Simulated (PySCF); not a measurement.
Isomers of C3H11ClSi3.

All values: PBE0/pcSseg-1 (PySCF) at GFN2-xTB geometries, gas phase, one conformer each.

Problem. Rank by dipole moment, lowest first.
A. `[CH2:1]=[C:2]([CH3:3])[Si@@H:4]([Cl:5])[SiH2:6][SiH3:7]` with C1–C2–Si4–Cl5 -13°, C2–Si4–Si6–Si7 -103°
B. `[CH2:1]=[C:2]([CH3:3])[SiH2:4][Si@H:5]([SiH3:6])[Cl:7]` with C1–C2–Si4–Si5 -1°, C2–Si4–Si5–Si6 -64°
C. `[SiH3:1][C@@H:2]1[CH2:3][CH2:4][Si@H:5]1[SiH2:6][Cl:7]` with C4–Si5–Si6–Cl7 72°, Si1–C2–C3–C4 -139°, C2–C3–C4–Si5 13°, C3–C4–Si5–Si6 -128°, Si1–C2–Si5–C4 132°

Solution. C (1.50 D), A (1.89 D), B (2.35 D).

Problem. Rank by the highest Hirshfeld charge on any atom, lowest value first.
A. `[CH2:1]=[C:2]([CH3:3])[SiH2:4][Si@H:5]([SiH3:6])[Cl:7]` with C1–C2–Si4–Si5 -1°, C2–Si4–Si5–Si6 -64°
B. `[CH3:1][Si@@H:2]1[SiH2:3][CH2:4][Si@@H:5]1[CH2:6][Cl:7]` with C4–Si5–C6–Cl7 -167°, C1–Si2–Si3–C4 -123°, Si2–Si3–C4–Si5 8°, Si3–C4–Si5–C6 104°, C1–Si2–Si5–C4 124°
C. `[SiH3:1][C@@H:2]1[CH2:3][CH2:4][Si@H:5]1[SiH2:6][Cl:7]` with C4–Si5–Si6–Cl7 72°, Si1–C2–C3–C4 -139°, C2–C3–C4–Si5 13°, C3–C4–Si5–Si6 -128°, Si1–C2–Si5–C4 132°
D. `[CH2:1]=[C:2]([CH3:3])[Si@@H:4]([Cl:5])[SiH2:6][SiH3:7]` with C1–C2–Si4–Cl5 -13°, C2–Si4–Si6–Si7 -103°
E. `[CH3:1][C@@H:2]1[SiH2:3][CH2:4][Si@H:5]1[SiH2:6][Cl:7]` with C4–Si5–Si6–Cl7 -93°, C1–C2–Si3–C4 -128°, C2–Si3–C4–Si5 6°, Si3–C4–Si5–Si6 -122°, C1–C2–Si5–C4 128°

Solution. A (+0.237 e), B (+0.261 e), D (+0.276 e), C (+0.300 e), E (+0.344 e).

All values together:

```
                        SMILES  μ (D)  HOMO (eV)  LUMO (eV)  lowest IAO charge (e)  highest IAO charge (e)  lowest Hirshfeld charge (e)  highest Hirshfeld charge (e)
C[C@@H]1[SiH2]C[Si@H]1[SiH2]Cl   1.99      -7.46      -0.88             -0.812 (C)             +0.753 (Si)                   -0.254 (C)                   +0.344 (Si)
   C[Si@@H]1[SiH2]C[Si@@H]1CCl   1.51      -7.53      -0.89             -0.815 (C)             +0.614 (Si)                   -0.256 (C)                   +0.261 (Si)
 C=C(C)[Si@@H](Cl)[SiH2][SiH3]   1.89      -7.63      -0.85             -0.419 (C)             +0.661 (Si)                -0.118 (C/Cl)                   +0.276 (Si)
  C=C(C)[SiH2][Si@H]([SiH3])Cl   2.35      -7.81      -1.08             -0.418 (C)             +0.455 (Si)                  -0.143 (Cl)                   +0.237 (Si)
[SiH3][C@@H]1CC[Si@H]1[SiH2]Cl   1.50      -7.82      -0.96             -0.632 (C)             +0.598 (Si)                   -0.195 (C)                   +0.300 (Si)
      C=CC[SiH2][SiH2][SiH2]Cl   1.45      -7.14      -0.86             -0.523 (C)             +0.528 (Si)                   -0.155 (C)                   +0.260 (Si)
```

Conformers: `[CH3:1][C@@H:2]1[SiH2:3][CH2:4][Si@H:5]1[SiH2:6][Cl:7]` with C4–Si5–Si6–Cl7 -93°, C1–C2–Si3–C4 -128°, C2–Si3–C4–Si5 6°, Si3–C4–Si5–Si6 -122°, C1–C2–Si5–C4 128°; `[CH3:1][Si@@H:2]1[SiH2:3][CH2:4][Si@@H:5]1[CH2:6][Cl:7]` with C4–Si5–C6–Cl7 -167°, C1–Si2–Si3–C4 -123°, Si2–Si3–C4–Si5 8°, Si3–C4–Si5–C6 104°, C1–Si2–Si5–C4 124°; `[CH2:1]=[C:2]([CH3:3])[Si@@H:4]([Cl:5])[SiH2:6][SiH3:7]` with C1–C2–Si4–Cl5 -13°, C2–Si4–Si6–Si7 -103°; `[CH2:1]=[C:2]([CH3:3])[SiH2:4][Si@H:5]([SiH3:6])[Cl:7]` with C1–C2–Si4–Si5 -1°, C2–Si4–Si5–Si6 -64°; `[SiH3:1][C@@H:2]1[CH2:3][CH2:4][Si@H:5]1[SiH2:6][Cl:7]` with C4–Si5–Si6–Cl7 72°, Si1–C2–C3–C4 -139°, C2–C3–C4–Si5 13°, C3–C4–Si5–Si6 -128°, Si1–C2–Si5–C4 132°; `[CH2:1]=[CH:2][CH2:3][SiH2:4][SiH2:5][SiH2:6][Cl:7]` with C1–C2–C3–Si4 103°, C2–C3–Si4–Si5 -174°, C3–Si4–Si5–Si6 62°, Si4–Si5–Si6–Cl7 -48°.

Timing: 6 timed runs behind this (PBE0/pcSseg-1 NMR shielding; inputs of 18 atoms) needed 38 to 85 s of wall time each (median 81 s), on one thread of Arm Neoverse N1 or Arm Neoverse V1. The hosts were shared, so the times are rough.
